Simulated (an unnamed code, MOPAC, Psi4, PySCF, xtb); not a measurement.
Two geometries of oxalic acid, C₂H₂O₄, SMILES O=C(O)C(=O)O, relaxed at B3LYP-D3(BJ)/def2-SVP with one dihedral held; other torsions can differ between them too.

Structure A

```
8

O      1.0147     0.8394    -1.1868
C      0.7249     0.2208    -0.0362
O      1.4721     0.1003     0.8939
C     -0.7220    -0.2831    -0.0179
O     -0.9512    -1.1538    -1.0076
O     -1.5194     0.0459     0.8151
H      1.9320     1.1616    -1.1197
H     -1.8732    -1.4569    -0.9196
```

Structure B

```
8

O      1.0065     0.8424    -1.1745
C      0.7391     0.2219    -0.0230
O      1.5064     0.0924     0.8909
C     -0.7106    -0.2880    -0.0099
O     -0.8131    -1.3881     0.7395
O     -1.6183     0.2499    -0.5822
H      1.9218     1.1689    -1.1179
H     -1.7506    -1.6503     0.7360
```

Which is lower in energy at the level CCSD(T) on RHF/cc-pVTZ, frozen core // B3LYP-D3(BJ)/def2-SVP in the unnamed code, and by how much?

B is lower, by 2.96 kJ/mol (dihedral O1–C2–C4–O5: 60° in A, 150° in B).

E(B) − E(A) in kJ/mol at the other levels, on the same two geometries: PBE0/def2-TZVP // B3LYP-D3(BJ)/def2-SVP (Psi4) -2.13; PBE0-D3(BJ)/def2-TZVP // B3LYP-D3(BJ)/def2-SVP (Psi4) -2.12; PBE/def2-TZVP // B3LYP-D3(BJ)/def2-SVP (Psi4) -1.06; PBE-D3(BJ)/def2-TZVP // B3LYP-D3(BJ)/def2-SVP (Psi4) -1.06; M06-2X/def2-TZVP // B3LYP-D3(BJ)/def2-SVP (Psi4) -3.30; RHF/cc-pVTZ // B3LYP-D3(BJ)/def2-SVP (unnamed code) -1.86; MP2 on RHF/cc-pVTZ, frozen core // B3LYP-D3(BJ)/def2-SVP (unnamed code) -3.36; CCSD on RHF/cc-pVTZ, frozen core // B3LYP-D3(BJ)/def2-SVP (unnamed code) -2.75; PM7, restricted, heats of formation // B3LYP-D3(BJ)/def2-SVP (MOPAC) 7.04; PM3, restricted, heats of formation // B3LYP-D3(BJ)/def2-SVP (MOPAC) 6.89; GFN1-xTB // B3LYP-D3(BJ)/def2-SVP (xtb) -0.34; restricted B3LYP/6-31G*, spherical d // B3LYP-D3(BJ)/def2-SVP (PySCF) -3.37; restricted Hartree-Fock/LANL2DZ // B3LYP-D3(BJ)/def2-SVP (PySCF) 1.36; restricted M06-2X/6-31G*, spherical d // B3LYP-D3(BJ)/def2-SVP (PySCF) -5.39; restricted LDA (SVWN5)/6-31G*, spherical d // B3LYP-D3(BJ)/def2-SVP (PySCF) -4.45.
